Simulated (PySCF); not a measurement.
C3H6Si (SMILES C#C[SiH2]C), singlet, at a GFN2-xTB geometry. Base run: CASSCF(6,6)/6-31G in PySCF.

Input for PySCF:
```python
from pyscf import gto, scf, mcscf
import numpy

mol = gto.M(
    atom='''
Si   -0.388997   -0.582849   -0.435169
C    -1.789649    0.158937    0.609260
C     1.176884    0.312982   -0.016828
C     2.191127    0.897125    0.257723
H    -0.657433   -0.395869   -1.867185
H    -0.204486   -2.004950   -0.116931
H    -1.588766    0.052795    1.671885
H    -1.916880    1.218406    0.404008
H    -2.735984   -0.333195    0.401725
H     3.079340    1.408432    0.497929
''',
    basis='6-31g',
    charge=0,
    spin=0,
    verbose=4,
)

mf = scf.RHF(mol)
mf.kernel()
mc = mcscf.CASSCF(mf, 6, 6)
mc.fix_spin_(ss=0.0)
mc.kernel()
occ = numpy.linalg.eigvalsh(mc.fcisolver.make_rdm1(mc.ci, mc.ncas, mc.nelecas))[::-1]
ss = mc.fcisolver.spin_square(mc.ci, mc.ncas, mc.nelecas)[0]
print('natural occupations', occ.round(4), ' <S^2>', round(ss, 4))
```

Variants of this job, named by their change:

```tsv
change	ΔE vs base (kcal/mol)	natural occupations	<S^2> of the state
base	0.000	1.98 1.94 1.94 0.07 0.07 0.02	0.00
start = MP2 natural orbitals	0.000	1.98 1.94 1.94 0.07 0.07 0.02	0.00
active space = 10 electrons, 9 orbitals	(withheld)	(withheld)	0.00
state_average = 2 states	(withheld)	-	-
solver = newton	4.09	1.98 1.94 1.94 0.07 0.06 0.02	0.00
active space = 8 electrons, 8 orbitals	0.337	1.99 1.98 1.94 1.94 0.07 0.06 0.02 0.01	0.00
correction = SC-NEVPT2	-148.9	1.98 1.94 1.94 0.07 0.07 0.02	0.00
orbitals = fixed (CASCI)	48.30	2.00 1.99 1.98 0.02 0.01 0.00	0.00
fix_spin_ = off	0.000	1.98 1.94 1.94 0.07 0.07 0.02	0.00
orbitals = fixed (CASCI); correction = SC-NEVPT2	(withheld)	2.00 1.99 1.98 0.02 0.01 0.00	0.00
active space = 6 electrons, 5 orbitals	10.62	2.00 1.94 1.94 0.07 0.07	0.00
```

### Question
Fill in the missing entries.

### Answer

- active space = 10 electrons, 9 orbitals, ΔE vs base (kcal/mol): -8.71
- active space = 10 electrons, 9 orbitals, natural occupations: 2.00 1.98 1.98 1.94 1.94 0.07 0.07 0.02 0.02
- state_average = 2 states, ΔE vs base (kcal/mol): 9.60
- orbitals = fixed (CASCI); correction = SC-NEVPT2, ΔE vs base (kcal/mol): -148.2

Active orbitals are taken around the Fermi level unless the row says otherwise; CASSCF can end in different local minima, and two programs can end on different orbitals. State-averaged rows give the lowest state.
